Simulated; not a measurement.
Q: Species: Hs XVIII. Configuration: [Rn] 5f3 7p2 (not the ground configuration). All-electron calculation, Dirac Kohn-Sham, PBEsol, spin-unpolarised, spherical densities, finite nucleus; open shells fill j = l - 1/2 first; Fermi nuclear charge, rms radius 5.97 fm (estimated from 0.836 A^(1/3) + 0.57 fm). Program: a radial shooting solver on a logarithmic mesh with Libxc functionals. Some entries of the table are withheld. Estimate them.

orbital  occ.  eigenvalue (eV)  <r> (bohr)
1s1/2       2        -173837.3     0.01052
2s1/2       2        -35037.51     0.04321
2p1/2       2        -34089.70     0.03388
2p3/2       4        -25265.10     0.04656
3s1/2       2        -9602.579      0.1139
3p1/2       2        -9144.492      0.1056
3p3/2       4        -7028.437      0.1282
3d3/2       4        -6309.234      0.1095
3d5/2       6        -5931.184      0.1158
4s1/2       2        -2981.573      0.2444
4p1/2       2        -2760.797         (1)
4p3/2       4        -2164.204         (2)
4d3/2       4        -1818.993      0.2734
4d5/2       6        -1718.704      0.2846
4f5/2       6        -1266.046      0.2640
4f7/2       8        -1236.830      0.2692
5s1/2       2              (3)      0.4815
5p1/2       2        -942.6013      0.4896
5p3/2       4        -768.5659      0.5650
5d3/2       4        -623.1744      0.5923
5d5/2       6        -596.2441      0.6132
6s1/2       2        -444.4144      0.8986
5f5/2       3        -421.0896      0.6725
5f7/2       0        -414.6684      0.6827
6p1/2       2        -404.1574      0.9345
6p3/2       4        -350.1850       1.059
7p1/2       2        -224.2245       1.596
7p3/2       0        -202.2339       1.759

A: 
(1) 4p1/2 <r> (bohr): 0.2401
(2) 4p3/2 <r> (bohr): 0.2817
(3) 5s1/2 eigenvalue (eV): -1040.180

Run time: the run behind this took 0.16 s (wall time) on one thread (processor not recorded).
